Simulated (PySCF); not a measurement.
A PySCF script (with the pyscf-properties extension) for the NMR shieldings of `C=C1[CH2][GeH2][GeH2][SiH2]1`, C3H10Ge2Si, on a GFN2-xTB geometry:

```python
import basis_set_exchange as bse
import numpy as np
from pyscf import gto, dft
from pyscf.prop import nmr

atoms = """
C     1.880909    0.357713    1.383659
C     0.976651    0.460442    0.416825
C     1.072461   -0.346408   -0.838706
Ge   -0.523326   -1.543319   -1.019017
Ge   -2.170614   -0.016179   -0.181063
Si   -0.576736    1.531656    0.603035
H     1.800109    0.920581    2.298910
H     2.744659   -0.286051    1.298611
H     1.067066    0.326219   -1.702637
H     2.006714   -0.908710   -0.868412
H    -0.557057   -2.058759   -2.444497
H    -0.262115   -2.793805   -0.205527
H    -3.129932    0.399884   -1.273663
H    -3.106222   -0.684725    0.799875
H    -0.744136    1.944842    1.996671
H    -0.486029    2.705562   -0.275474
"""
names = dict.fromkeys(["C", "Ge", "Si", "H"], "pcSseg-1")
basis = {el: gto.basis.parse(bse.get_basis(n, elements=[el], fmt="nwchem")) for el, n in names.items()}
mol = gto.M(atom=atoms, basis=basis, charge=0, verbose=0)
mf = dft.RKS(mol, xc="PBE0")
mf.grids.level = 2
mf.grids.alignment = dft.numint.BLKSIZE   # the property module wants whole blocks of grid points
mf.conv_tol = 1e-9
mf.kernel()

calc = nmr.RKS(mf)   # GIAO
C = mf.mo_coeff
Co = C[:, mf.mo_occ > 0]
resp = mf.gen_response(singlet=True, hermi=2)
def vind(x):   # induced exchange potential for any number of trial vectors
    d = np.einsum("pi,xij,qj->xpq", C, 2 * x.reshape(-1, C.shape[1], Co.shape[1]), Co, optimize=True)
    return np.einsum("xpq,pi,qj->xij", resp(d - d.transpose(0, 2, 1)), C, Co, optimize=True).ravel()
mo1, _ = nmr.rhf.solve_mo1(calc, with_cphf=vind)
sigma = calc.kernel(mo1)
for i, s in enumerate(sigma):   # ppm
    w = np.linalg.eigvalsh((s + s.T) / 2)
    print("%2d %-2s iso %8.1f  s11 %8.1f  s22 %8.1f  s33 %8.1f" % (i, mol.atom_pure_symbol(i), w.mean(), *w))
```

Problem. Give the expected output.

Solution. 
```
 0 C  iso     52.5  s11    -57.3  s22     71.8  s33    143.1
 1 C  iso     32.4  s11    -80.5  s22     15.6  s33    162.2
 2 C  iso    158.5  s11    139.8  s22    151.2  s33    184.6
 3 Ge iso   1544.8  s11   1475.6  s22   1495.1  s33   1663.8
 4 Ge iso   1722.1  s11   1662.4  s22   1739.8  s33   1764.0
 5 Si iso    415.6  s11    364.6  s22    417.6  s33    464.5
 6 H  iso     26.0  s11     22.6  s22     23.8  s33     31.6
 7 H  iso     25.6  s11     21.8  s22     24.2  s33     30.8
 8 H  iso     29.9  s11     25.7  s22     27.4  s33     36.7
 9 H  iso     29.4  s11     24.4  s22     27.5  s33     36.2
10 H  iso     27.5  s11     20.8  s22     21.5  s33     40.2
11 H  iso     27.9  s11     21.3  s22     22.2  s33     40.3
12 H  iso     28.3  s11     21.4  s22     22.1  s33     41.4
13 H  iso     28.3  s11     21.4  s22     22.0  s33     41.5
14 H  iso     27.4  s11     23.4  s22     25.2  s33     33.4
15 H  iso     27.2  s11     23.7  s22     24.5  s33     33.5
```

These numbers come from an equivalent density-fitted implementation of the same equations, which agrees with the script to about 0.01 ppm for H and up to a few tenths of a ppm for heavy atoms, so last digits may differ.

Relativistic effects, spin–orbit coupling among them, are left out; they matter for Ge and for the light atoms bonded to it.

Size and cost of the density-fitted run: 207 basis functions, 71 s wall time on 1 thread of an Arm Neoverse N1, shared host; peak memory 1.1 GiB.
